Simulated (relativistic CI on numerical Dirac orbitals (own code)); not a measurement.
What each ingredient does to the levels of Cf XLIX

Base calculation: Dirac-Coulomb-Breit CI, orbitals from a KLI potential per configuration, model QED (radiative potential, 1s self-energy scaled to tabulated hydrogen-like ionisation energies), unscaled Slater integrals.

Configuration list (outside the closed core [Ar] 3d10): 4s²4p⁶4d¹⁰4f⁴, 4s²4p⁶4d⁹4f⁵, 4s²4p⁶4d¹⁰4f³5s, 4s²4p⁵4d¹⁰4f⁵, 4s²4p⁶4d¹⁰4f³5p, 4s²4p⁶4d¹⁰4f²5s², 4s4p⁶4d¹⁰4f⁵, 4s²4p⁶4d¹⁰4f²5s5p, 4s²4p⁶4d⁹4f⁴5s, 4s²4p⁶4d¹⁰4f³5d, 4s²4p⁶4d¹⁰4f²5p², 4s²4p⁶4d⁹4f³5s², 4s²4p⁶4d¹⁰4f²5s5d, 4s²4p⁶4d¹⁰4f³5f, 4s²4p⁶4d¹⁰4f²5p5d, 4p⁶4d¹⁰4f⁶, 4s²4p⁶4d¹⁰4f³5g, 4s²4p⁶4d¹⁰4f³6s, 4s²4p⁵4d¹⁰4f³5s², 4s²4p⁶4d¹⁰4f³6d. Levels of other configurations are missing.

Variants: (1) P86 correlation estimate; (2) only the first configuration. Shifts of the energy above 4s²4p⁶4d¹⁰4f⁴ ⁵I4, in cm⁻¹, for the lowest level and the first level of each name with at least 55 % of one term (blank where a level changes its place among those of its configuration and J or its character, or is not in the variant):

| Level | Base | Δ(1) | Δ(2) |
| --- | --- | --- | --- |
| 4s²4p⁶4d¹⁰4f⁴ ⁵I4 | 0 | 0 | 0 |
| 4s²4p⁶4d¹⁰4f⁴ ⁵I5 | 132398 | 0 | -465 |
| 4s²4p⁶4d¹⁰4f⁴ ³P0 | 161144 | +2 | +2996 |
| 4s²4p⁶4d¹⁰4f⁴ ⁵F1 | 175158 | 0 | +684 |
| 4s²4p⁶4d¹⁰4f⁴ ⁵D1 | 283845 | +2 | +2963 |
| 4s²4p⁶4d¹⁰4f⁴ ³P1 | 358352 | 0 | +1327 |
| 4s²4p⁶4d¹⁰4f⁴ ³M9 | 363634 | 0 | -593 |
| 4s²4p⁶4d¹⁰4f⁴ ³L8 | 366769 | 0 | -294 |
| 4s²4p⁶4d¹⁰4f⁴ ⁵D0 | 460928 | +2 | +4197 |
| 4s²4p⁶4d¹⁰4f⁴ ³K7 | 462068 | +1 | +1621 |

At this charge energies of transitions that change n are usually good to better than 1 %, and those within a shell (Δn = 0) to a few per cent.

Ionisation energy from the two ground configurations alone: base 2532.84 eV; P86 correlation estimate 2535.09 eV. The NIST ASD value (theoretical) is 2490 eV.

LS names give the leading component of a level, which can be under half, so a name can repeat, a term be missing and a line seem to break the LS rules.

Timing: 3 timed runs behind this took 0.11 to 12 s of wall time each, on one thread (processor not recorded).
